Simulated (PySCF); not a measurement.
H4Al2Cl4N2, singlet, at a GFN2-xTB geometry (such geometries of metal compounds can be far from the true shape); PySCF with R2SCAN/STO-3G.

Here is a job for PySCF.
```python
from pyscf import gto, scf, dft

mol = gto.M(
    atom='''
Al    1.403608   -0.050997   -0.003511
Al   -1.403457    0.051113    0.020575
N     0.050925    1.390021    0.042111
H     0.067377    2.029498   -0.751440
H     0.079508    1.979804    0.872981
Cl    2.369817   -0.073365    1.780200
Cl    2.225934   -0.094072   -1.856412
N    -0.050006   -1.389312    0.061930
H    -0.080389   -2.039535   -0.722424
H    -0.063846   -1.967721    0.901130
Cl   -2.338028    0.097887    1.820595
Cl   -2.258372    0.069049   -1.817935
''',
    basis='sto-3g',
    charge=0,
    spin=0,
    verbose=4,
)

mf = dft.RKS(mol)
mf.xc = 'r2scan'
mf.kernel()
```

It wrote (shortened):

```
PySCF version 2.14.0

[INPUT] verbose = 4
[INPUT] num. atoms = 12
[INPUT] num. electrons = 112
[INPUT] charge = 0
[INPUT] spin (= nelec alpha-beta = 2S) = 0
[INPUT] symmetry False subgroup None
[INPUT] Mole.unit = angstrom
[INPUT] Symbol           X                Y                Z      unit          X                Y                Z       unit  Magmom
[INPUT]  1 Al     1.403608000000  -0.050997000000  -0.003511000000 AA    2.652434706249  -0.096370363174  -0.006634828423 Bohr   0.0
[INPUT]  2 Al    -1.403457000000   0.051113000000   0.020575000000 AA   -2.652149357604   0.096589571405   0.038881115013 Bohr   0.0
[INPUT]  3 N      0.050925000000   1.390021000000   0.042111000000 AA    0.096234302893   2.626758997394   0.079578256832 Bohr   0.0
[INPUT]  4 H      0.067377000000   2.029498000000  -0.751440000000 AA    0.127324077095   3.835195390353  -1.420015799043 Bohr   0.0
[INPUT]  5 H      0.079508000000   1.979804000000   0.872981000000 AA    0.150248344712   3.741287340318   1.649695001949 Bohr   0.0
[INPUT]  6 Cl     2.369817000000  -0.073365000000   1.780200000000 AA    4.478305095338  -0.138639757129   3.364090446951 Bohr   0.0
[INPUT]  7 Cl     2.225934000000  -0.094072000000  -1.856412000000 AA    4.206405631358  -0.177770315990  -3.508110254356 Bohr   0.0
[INPUT]  8 N     -0.050006000000  -1.389312000000   0.061930000000 AA   -0.094497644585  -2.625419181572   0.117030738894 Bohr   0.0
[INPUT]  9 H     -0.080389000000  -2.039535000000  -0.722424000000 AA   -0.151913193428  -3.854162571465  -1.365183505813 Bohr   0.0
[INPUT] 10 H     -0.063846000000  -1.967721000000   0.901130000000 AA   -0.120651454149  -3.718453779555   1.702888902629 Bohr   0.0
[INPUT] 11 Cl    -2.338028000000   0.097887000000   1.820595000000 AA   -4.418232591565   0.184979621155   3.440425933753 Bohr   0.0
[INPUT] 12 Cl    -2.258372000000   0.069049000000  -1.817935000000 AA   -4.267704567386   0.130483699175  -3.435399262261 Bohr   0.0

nuclear repulsion = 922.031855030093
number of shells = 40
number of NR pGTOs = 204
number of NR cGTOs = 68
basis = sto-3g
ecp = {}

******** <class 'pyscf.dft.rks.RKS'> ********
method = RKS
initial guess = minao
damping factor = 0
level_shift factor = 0
DIIS = <class 'pyscf.scf.diis.CDIIS'>
diis_start_cycle = 1
diis_space = 8
diis_damp = 0
SCF conv_tol = 1e-09
SCF conv_tol_grad = None
SCF max_cycles = 50
direct_scf = True
direct_scf_tol = 1e-13
XC library pyscf.dft.libxc version 7.1.2
    S. Lehtola, C. Steigemann, M. J. T. Oliveira, and M. A. L. Marques,  SoftwareX 7, 1–5 (2018)
XC functionals = r2scan
    J. W. Furness, A. D. Kaplan, J. Ning, J. P. Perdew, and J. Sun,  J. Phys. Chem. Lett. 11, 8208–8215 (2020)
    J. W. Furness, A. D. Kaplan, J. Ning, J. P. Perdew, and J. Sun,  J. Phys. Chem. Lett. 11, 9248–9248 (2020)
    J. W. Furness, A. D. Kaplan, J. Ning, J. P. Perdew, and J. Sun,  J. Phys. Chem. Lett. 11, 8208–8215 (2020)
    J. W. Furness, A. D. Kaplan, J. Ning, J. P. Perdew, and J. Sun,  J. Phys. Chem. Lett. 11, 9248–9248 (2020)
radial grids:
    Treutler-Ahlrichs [JCP 102, 346 (1995); DOI:10.1063/1.469408] (M4) radial grids

becke partition: Becke, JCP 88, 2547 (1988); DOI:10.1063/1.454033
pruning grids: <function nwchem_prune>
grids dens level: 3
symmetrized grids: False
atomic radii adjust function: <function treutler_atomic_radii_adjust>
small_rho_cutoff = 0
Set gradient conv threshold to 3.16228e-05
Initial guess from minao.
tot grids = 180920
init E= -2409.95499667664
  HOMO = -0.466808643503132  LUMO = -0.0569454371968751  gap/eV = 11.15295
cycle= 1 E= -2410.50029401987  delta_E= -0.545  |g|= 0.704  |ddm|=  4.2
  HOMO = -0.170728944734514  LUMO = 0.112821460068155  gap/eV = 7.71580
cycle= 2 E= -2410.51143527495  delta_E= -0.0111  |g|= 0.735  |ddm|= 2.22
  HOMO = -0.201529458263169  LUMO = 0.125023407072914  gap/eV = 8.88596
cycle= 3 E= -2410.67641247328  delta_E= -0.165  |g|= 0.0949  |ddm|= 1.12
  HOMO = -0.204163588177907  LUMO = 0.13176037577158  gap/eV = 9.14096
cycle= 4 E= -2410.67954155952  delta_E= -0.00313  |g|= 0.0216  |ddm|= 0.205
  HOMO = -0.205778303987739  LUMO = 0.128119013188559  gap/eV = 9.08581
cycle= 5 E= -2410.67971402998  delta_E= -0.000172  |g|= 0.00133  |ddm|= 0.0371
  HOMO = -0.205750689833148  LUMO = 0.128062996267435  gap/eV = 9.08353
cycle= 6 E= -2410.67971487709  delta_E= -8.47e-07  |g|= 0.000105  |ddm|= 0.00327
  HOMO = -0.205757581398315  LUMO = 0.128065575995322  gap/eV = 9.08379
cycle= 7 E= -2410.67971488169  delta_E= -4.6e-09  |g|= 3.21e-06  |ddm|= 0.000207
  HOMO = -0.205757630924879  LUMO = 0.128065426593279  gap/eV = 9.08379
cycle= 8 E= -2410.6797148817  delta_E= -6.82e-12  |g|= 9.12e-07  |ddm|= 9.58e-06
  HOMO = -0.205757622537356  LUMO = 0.128065452602277  gap/eV = 9.08379
Extra cycle  E= -2410.6797148817  delta_E= -2.27e-12  |g|= 5.74e-07  |ddm|= 4.31e-06
converged SCF energy = -2410.6797148817
```
